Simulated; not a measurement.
FH5O2Si2, SMILES `O[SiH](O)[SiH2]F`. The species carries charge 0 and has multiplicity 1.

```json
{"atom": "O1", "x (Å)": "-1.529", "y (Å)": "-0.877", "z (Å)": "-0.751"}
{"atom": "Si2", "x (Å)": "-0.536", "y (Å)": "-0.271", "z (Å)": "0.405"}
{"atom": "O3", "x (Å)": "-1.194", "y (Å)": "1.088", "z (Å)": "1.066"}
{"atom": "Si4", "x (Å)": "1.434", "y (Å)": "0.212", "z (Å)": "-0.777"}
{"atom": "F5", "x (Å)": "2.519", "y (Å)": "0.794", "z (Å)": "0.262"}
{"atom": "H6", "x (Å)": "-2.429", "y (Å)": "-1.106", "z (Å)": "-0.512"}
{"atom": "H7", "x (Å)": "-0.326", "y (Å)": "-1.248", "z (Å)": "1.517"}
{"atom": "H8", "x (Å)": "-1.178", "y (Å)": "1.167", "z (Å)": "2.020"}
{"atom": "H9", "x (Å)": "2.024", "y (Å)": "-1.001", "z (Å)": "-1.403"}
{"atom": "H10", "x (Å)": "1.214", "y (Å)": "1.241", "z (Å)": "-1.827"}
```

Question: Give the diagnostics of a CCSD(T)/def2-TZVPP run (frozen core, the Gaussian-basis code of the program). (Estimate.)

Answer: The calculation gave: T1 = 0.0122, largest single amplitude 0.014, largest double 0.016, (T) share of the correlation energy 3.2 %, 10 CCSD cycles. The RHF solution is stable towards an unrestricted one. T1 lies under the customary mark of 0.02 for closed shells.
